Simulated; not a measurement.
All-electron atom: Lr III in [Rn] 5f14 7s1.

Calculated with a radial shooting solver on a logarithmic mesh with Libxc functionals: scalar-relativistic Kohn-Sham, exchange-only LDA, spin-unpolarised, spherical densities, finite nucleus; Fermi nuclear charge, rms radius 5.95 fm (estimated from 0.836 A^(1/3) + 0.57 fm).

Energy parts (hartree):
| part | energy |
|---|---|
| total | -37462.3393 |
| kinetic | 46559.9987 |
| electron-nucleus | -97119.8597 |
| Hartree | 13650.2620 |
| exchange | -552.7403 |

Orbitals (lengths in bohr, moments of r in powers of bohr):
orbital,occ.,eigenvalue (hartree),<1/r>
1s,2,-5646.574,152.9
2s,2,-1105.315,36.12
2p,6,-876.0741,27.98
3s,2,-289.1371,13.13
3p,6,-227.0740,10.89
3d,10,-182.3531,9.951
4s,2,-78.65100,5.760
4p,6,-58.47868,4.885
4d,10,-41.44693,4.400
4f,14,-24.54504,4.059
5s,2,-18.83575,2.690
5p,6,-12.27998,2.263
5d,10,-6.35429,1.905
5f,14,-0.98574,1.347
6s,2,-3.15792,1.138
6p,6,-1.65377,0.8627
6d,0,-0.53783,0.5150
6f,0,-0.15229,0.1751
7s,1,-0.64427,0.4169
7p,0,-0.40192,0.3094

The highest occupied level is 7s at -17.532 eV. For comparison, the ionisation energy in NIST's Atomic Spectra Database is 21.80 eV (theoretical). In exact Kohn-Sham theory the highest level is minus the ionisation energy, but local and semilocal functionals leave it too shallow, through self-interaction and a potential that decays too fast; potentials with the right tail come closer.

Beside tabulated values, note that spin-unpolarised runs miss the spin-polarisation part of the exchange energy of open shells, and scalar-relativistic runs lack spin-orbit coupling.

Time and hardware: the calculation behind this took 0.18 s on one thread of Arm Neoverse V2. The host was shared with other jobs.
